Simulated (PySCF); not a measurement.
## MP2, SCS-MP2 and SOS-MP2 from spin components

System: aniline (C$_{6}$H$_{7}$N), singlet, geometry from GFN2-xTB. Level: MP2/STO-3G run with PySCF. Sums are taken with unrounded values, so a last digit can differ.

Input for PySCF:
```python
from pyscf import gto, scf, mp

mol = gto.M(
    atom='''
N     2.26898850   -0.34589154    0.26581677
C     0.91756321   -0.12718200    0.07978234
C     0.32384857    1.05784892    0.51488921
C    -1.03918263    1.24264988    0.39414758
C    -1.83576132    0.25579586   -0.16255361
C    -1.25309513   -0.92291663   -0.59783701
C     0.10910245   -1.11615687   -0.48096117
H     2.68780582   -1.05943881   -0.30846466
H     2.83930297    0.47425910    0.39407885
H     0.94292242    1.83040004    0.94949780
H    -1.48309267    2.16698132    0.73495964
H    -2.90066566    0.40457570   -0.25771264
H    -1.86492136   -1.69850304   -1.03570909
H     0.56087799   -2.03726852   -0.82217146
''',
    basis='sto-3g',
    verbose=4,
)

mf = scf.RHF(mol)
mf.kernel()

pt = mp.MP2(mf, frozen=7)
pt.kernel()
print('E(MP2) = %.10f' % pt.e_tot)
```

It gave an SCF energy of -282.208349 Eh, a same-spin correlation energy of -0.077652 Eh and an opposite-spin one of -0.308301 Eh.

Question: Work out the MP2, SCS-MP2 (6/5 and 1/3) and SOS-MP2 (1.3 and 0) correlation and total energies.

Answer: MP2: -0.308301 + (-0.077652) = -0.385953 Eh, total -282.594302 Eh, as the program printed. SCS-MP2: 1.2 × (-0.308301) + (-0.077652)/3 = -0.395845 Eh, total -282.604194 Eh. SOS-MP2: 1.3 × (-0.308301) = -0.400791 Eh, total -282.609140 Eh. Opposite spins carry 80 % of the MP2 correlation; same-spin pairs are already kept apart by exchange.
